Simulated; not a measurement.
A set of 12 reactions (ligand exchange), with CCSD(T)/CBS values in kJ/mol:

```json
{"reaction": "`FB(F)[SiH3]` + `C=N` → `C=NB(F)[SiH3]` + H–F", "ΔE": "63.0"}
{"reaction": "`CC[Si](N)(N)Cl` + HCl → `N[Si](N)(Cl)Cl` + `CC`", "ΔE": "-106.5"}
{"reaction": "`CC[SiH](F)[AlH2]` + H₂S → `CC[SiH]([AlH2])S` + H–F", "ΔE": "47.5"}
{"reaction": "`C[SiH2][O][GeH3]` + `CSS` → `C[SiH2]SSC` + `[OH][GeH3]`", "ΔE": "43.2"}
{"reaction": "`N=[C](O)[AlH2]` + `C=C(N)[SiH3]` → `C=C([SiH3])[NH][AlH2]` + `N=CO`", "ΔE": "-105.3"}
{"reaction": "`N[CH]([SiH3])[SbH2]` + `O[SiH3]` → `[SiH3][O][SbH2]` + `NC[SiH3]`", "ΔE": "-28.1"}
{"reaction": "`[BH2][InH][F]` + `F[SiH2][SeH]` → `B[Se][SiH2]F` + `[F][InH2]`", "ΔE": "-92.7"}
{"reaction": "`[OH][Al]([O][SiH3])[O][SiH3]` + `COB(O)F` → `COB(F)O[SiH3]` + `[OH][Al]([OH])[O][SiH3]`", "ΔE": "18.0"}
{"reaction": "`NCBCl` + H–F → `NCBF` + HCl", "ΔE": "-42.4"}
{"reaction": "`N[SiH](N)F` + PH₃ → `N[SiH](F)P` + NH₃", "ΔE": "51.5"}
{"reaction": "`[AlH2][CH2]Cl` + `OB1CC1` → `[AlH2][O]B1CC1` + `CCl`", "ΔE": "-155.7"}
{"reaction": "`BS[CH2][GeH3]` + `O[Si](F)(Cl)Cl` → `F[Si](Cl)(Cl)[O][GeH3]` + `BSC`", "ΔE": "-58.5"}
```

Gas-phase electronic energies from the program, PBE0-D4/def2-TZVP geometries. CCSD(T)/CBS adds triple-zeta CCSD(T) − MP2 to the extrapolated MP2 energy (def2 sets, frozen cores). This one scheme is used for every species. DFT in def2-TZVPP. def2 core potentials past Kr. For Ge, In, Sb, Se outer-core shells are correlated without core-valence functions, which leaves a few kJ/mol of doubt a bond. Scalar relativity is left out up to krypton. One conformer a species, not always the lowest. Close contacts that the SMILES don't draw, and that count in the energies: S···Al 2.51 Å in `CC[SiH]([AlH2])S`.

(1) Give the mean, mean absolute and largest difference (level minus CCSD(T)/CBS, kJ/mol) for: PBE0-D4, ωB97M-V, B2PLYP, r2SCAN, PBE0, HF/def2-TZVPP, MP2/def2-TZVPP, SCS-MP2/def2-TZVPP, CCSD/def2-TZVPP, CCSD(T)/def2-TZVPP, HF/def2-QZVPP, MP2/def2-QZVPP, SCS-MP2/def2-QZVPP, MP2/CBS(def2). (Estimate.)

The largest T1 diagnostic in the set is 0.016, for `[F][InH2]` (customary mark 0.02).

CCSD(T)/CBS is a level of theory with its own doubt, and the functionals carry their triple-zeta basis error, so these figures describe this set and don't rank the functionals.

Results:

(1) Computed: 
| level | mean | mean absolute | largest |
| --- | --- | --- | --- |
| PBE0-D4 | -2.5 | 5.2 | -14.1 |
| ωB97M-V | -0.2 | 2.6 | -6.7 |
| B2PLYP | -0.8 | 5.7 | 13.1 |
| r2SCAN | -2.9 | 3.0 | -7.6 |
| PBE0 | -1.6 | 4.4 | 7.6 |
| HF/def2-TZVPP | 1.6 | 21.0 | 48.8 |
| MP2/def2-TZVPP | -0.8 | 3.2 | 7.9 |
| SCS-MP2/def2-TZVPP | 0.0 | 4.7 | -8.0 |
| CCSD/def2-TZVPP | 1.7 | 5.3 | 11.1 |
| CCSD(T)/def2-TZVPP | 0.8 | 2.6 | 5.7 |
| HF/def2-QZVPP | 1.5 | 22.2 | 51.9 |
| MP2/def2-QZVPP | -1.3 | 3.4 | -6.7 |
| SCS-MP2/def2-QZVPP | -0.4 | 4.2 | 7.7 |
| MP2/CBS(def2) | -1.6 | 4.1 | -8.6 |

Wall-clock times of runs on species here (2 to 15 atoms): PBE0-D4/def2-TZVPP single point (45 runs), 0.15 to 14 s each on 2 to 8 threads, plus one NVIDIA H100 GPU for 3 of the runs; wB97M-V/def2-TZVPP single point (45 runs), 0.55 to 26 s each on 2 to 8 threads, plus one NVIDIA H100 GPU for 3 of the runs; CCSD(T)/def2-QZVPP single point (13 runs), 0.75 s to 9.2 min each on 2 to 4 threads, plus one NVIDIA H100 GPU for 2 of the runs; PBE0-D4/def2-TZVP vibrational analysis (35 runs), 1.2 s to 4.5 min each on 2 to 8 threads, plus one NVIDIA H100 GPU for 2 of the runs. They ran on various AMD EPYC, Arm Neoverse and Intel Xeon processors (where recorded). Some hosts and some GPUs were shared with other jobs. The program was a development build.
